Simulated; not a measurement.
trans-FeF2(en)2 (C4H16F2FeN4). Total charge 0; quintet. Geometry r2SCAN-D4/def2-SVP; atoms count from 1.

```csv
atom,x (Å),y (Å),z (Å)
C1,2.595,-0.698,1.450
C2,2.280,-1.930,0.609
C3,-2.737,0.626,-1.184
C4,-2.148,1.995,-0.863
F5,0.935,0.407,-1.645
F6,-0.927,-0.408,1.625
Fe7,0.005,0.002,-0.010
N8,2.026,0.496,0.838
N9,0.845,-2.043,0.386
N10,-1.675,-0.335,-1.459
N11,-1.187,1.893,0.228
H12,2.339,0.637,-0.130
H13,2.231,1.333,1.381
H14,3.693,-0.651,1.600
H15,2.134,-0.817,2.448
H16,2.766,-1.825,-0.378
H17,2.732,-2.814,1.105
H18,0.303,-2.059,1.258
H19,0.612,-2.867,-0.166
H20,-1.044,-0.032,-2.210
H21,-2.048,-1.254,-1.689
H22,-3.464,0.746,-2.013
H23,-3.298,0.261,-0.305
H24,-1.611,2.373,-1.751
H25,-2.986,2.695,-0.664
H26,-1.586,1.470,1.074
H27,-0.785,2.799,0.463
```

Single mean-field runs in def2-TZVP are fitted with def2-universal-jkfit.

(1) Estimate the Mulliken populations from the PBE0/def2-TZVP orbitals of the program.

(2) Where does the spin sit?

(3) And the Mayer bond orders between heavy atoms (over 0.3)?

## Answers

(1) 
```tsv
atom	charge (e)	spin (α − β)	d electrons
C1	-0.13	0.00	–
C2	-0.12	0.00	–
C3	-0.12	0.00	–
C4	-0.13	0.00	–
F5	-0.64	0.06	–
F6	-0.64	0.06	–
Fe7	0.73	3.78	6.45
N8	-0.46	0.02	–
N9	-0.46	0.02	–
N10	-0.46	0.02	–
N11	-0.46	0.02	–
H12	0.27	0.00	–
H13	0.23	0.00	–
H14	0.11	0.00	–
H15	0.12	0.00	–
H16	0.12	0.00	–
H17	0.11	0.00	–
H18	0.27	0.00	–
H19	0.23	0.00	–
H20	0.27	0.00	–
H21	0.23	0.00	–
H22	0.11	0.00	–
H23	0.12	0.00	–
H24	0.12	0.00	–
H25	0.11	0.00	–
H26	0.27	0.00	–
H27	0.23	0.00	–
```
Mulliken values depend strongly on the basis.

(2) Summed by element: C 0.01, F 0.13, Fe 3.78, N 0.07, H 0.01, of 4 unpaired in all. Largest on single atoms: Fe7 3.78, F5 0.06, F6 0.06.

(3) F5–Fe7 0.54 (1.92 Å); F6–Fe7 0.53 (1.93 Å); C1–C2 1.06 (1.52 Å); C1–N8 0.99 (1.46 Å); C2–N9 0.99 (1.46 Å); C3–C4 1.06 (1.52 Å); C3–N10 0.99 (1.46 Å); C4–N11 0.99 (1.46 Å).
